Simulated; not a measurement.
A set of 12 reactions (ligand exchange), with CCSD(T)/CBS values in kJ/mol:

```tsv
reaction	ΔE
`[NH2][GeH2][SiH2]O` + H₂S → `O[SiH2][GeH2][SH]` + NH₃	-44.3
`O[SiH](F)CCl` + `N[SiH](O)Cl` → `O[Si@H](F)N[Si@H](O)Cl` + `CCl`	-88.1
`C[S][Ge][F]` + `CC(C)(C)O` → `CC(C)(C)[O][Ge][F]` + CH₃SH	-3.5
`N[SiH2]C[SiH](N)F` + `N[SiH2]N` → `N[SiH2]N[SiH](N)F` + `C[SiH2]N`	-60.5
`B[CH](Cl)[Zn][F]` + `C[NH][GeH3]` → `B[N](C)[GeH3]` + `[F][Zn][CH2]Cl`	-111.7
`[F][GeH2][SH]` + CH₃OH → `C[O][GeH2][SH]` + H–F	21.4
`C[O][SnH]([CH3])[O]CC(F)(F)F` + NH₃ → `C[O][SnH]([CH3])[NH2]` + `OCC(F)(F)F`	40.7
`O[CH2][ZnH]` + `[OH][GeH3]` → `[ZnH][O][GeH3]` + CH₃OH	-110.5
`O[Si@@H](F)[C@@H]1CO1` + `BO` → `BO[SiH](O)F` + `C1CO1`	-106.5
`[CH3][AlH][OH]` + `OCF` → `[OH][AlH][O]CF` + CH₄	-147.9
`BP[SiH](C)F` + `C[Si](O)(O)O` → `BO[Si](C)(O)O` + `C[SiH](F)P`	-89.7
`C=C[SiH2][SiH2]O` + `O[SiH2][SiH3]` → `O[SiH2]O[SiH2][SiH3]` + `C=C[SiH3]`	-140.2
```

Calculated with an electronic-structure code (gas phase, PBE0-D4/def2-TZVP geometries, no zero-point term in ΔE). CBS: MP2 limit from def2 TZ/QZ plus the TZ coupled-cluster correction, frozen cores. This one scheme is used for every species. DFT in def2-TZVPP. B3LYP here is the variant with VWN-RPA as its local correlation; programs differ in this. def2 core potentials past Kr. For Ge, Sn outer-core shells are correlated without core-valence functions, which leaves a few kJ/mol of doubt a bond. Scalar relativity is left out up to krypton. Each species was taken in one conformer, which may not be the lowest.

Problem. Give the mean, mean absolute and largest difference (level minus CCSD(T)/CBS, kJ/mol) for: PBE-D4, r2SCAN-D4, PBE0-D4, B3LYP-D4, ωB97X-V, PBE, r2SCAN, PBE0, HF/def2-TZVPP, MP2/def2-TZVPP, SCS-MP2/def2-TZVPP, MP2/def2-QZVPP, HF/CBS(def2), CCSD/CBS(def2). (An estimate is asked.)

Solution. Computed: 
```json
{"level": "PBE-D4", "mean": "10.0", "mean absolute": "10.7", "largest": "26.9"}
{"level": "r2SCAN-D4", "mean": "3.3", "mean absolute": "3.8", "largest": "9.0"}
{"level": "PBE0-D4", "mean": "6.0", "mean absolute": "7.5", "largest": "17.7"}
{"level": "B3LYP-D4", "mean": "0.0", "mean absolute": "2.8", "largest": "7.5"}
{"level": "ωB97X-V", "mean": "1.0", "mean absolute": "2.9", "largest": "9.8"}
{"level": "PBE", "mean": "10.6", "mean absolute": "12.4", "largest": "28.3"}
{"level": "r2SCAN", "mean": "3.5", "mean absolute": "4.4", "largest": "10.8"}
{"level": "PBE0", "mean": "6.6", "mean absolute": "9.1", "largest": "19.0"}
{"level": "HF/def2-TZVPP", "mean": "-10.8", "mean absolute": "14.2", "largest": "-28.6"}
{"level": "MP2/def2-TZVPP", "mean": "-2.5", "mean absolute": "2.7", "largest": "-6.6"}
{"level": "SCS-MP2/def2-TZVPP", "mean": "-4.2", "mean absolute": "4.7", "largest": "-10.0"}
{"level": "MP2/def2-QZVPP", "mean": "-2.3", "mean absolute": "2.4", "largest": "-6.9"}
{"level": "HF/CBS(def2)", "mean": "-11.7", "mean absolute": "15.4", "largest": "-31.7"}
{"level": "CCSD/CBS(def2)", "mean": "-1.6", "mean absolute": "2.1", "largest": "-4.9"}
```

The largest T1 diagnostic in the set is 0.016, for `[ZnH][O][GeH3]` (customary mark 0.02).

CCSD(T)/CBS is a level of theory with its own doubt, and the functionals carry their triple-zeta basis error, so these figures describe this set and don't rank the functionals.

Wall-clock times of runs on species here (2 to 19 atoms): PBE-D4/def2-TZVPP single point (46 runs), 0.2 to 8 s each on 2 to 6 threads, plus one NVIDIA H100 GPU for 7 of the runs; r2SCAN-D4/def2-TZVPP single point (46 runs), 0.45 to 9.5 s each on 2 to 6 threads, plus one NVIDIA H100 GPU for 7 of the runs; wB97X-V/def2-TZVPP single point (46 runs), 0.4 to 13 s each on 2 to 6 threads, plus one NVIDIA H100 GPU for 7 of the runs; MP2/def2-QZVPP single point (32 runs), 3.1 to 50 s each on 2 to 6 threads, plus one NVIDIA H100 GPU for 9 of the runs; CCSD(T)/def2-TZVPP single point (42 runs), 0.25 s to 17 min each on 2 to 6 threads, plus one NVIDIA H100 GPU for 11 of the runs; PBE0-D4/def2-TZVP vibrational analysis (32 runs), 1.2 s to 2.9 min each on 2 to 4 threads, plus one NVIDIA H100 GPU for 2 of the runs. They ran on various AMD EPYC, Arm Neoverse and Intel Xeon processors (where recorded). Some hosts and some GPUs were shared, and the program was a development build.
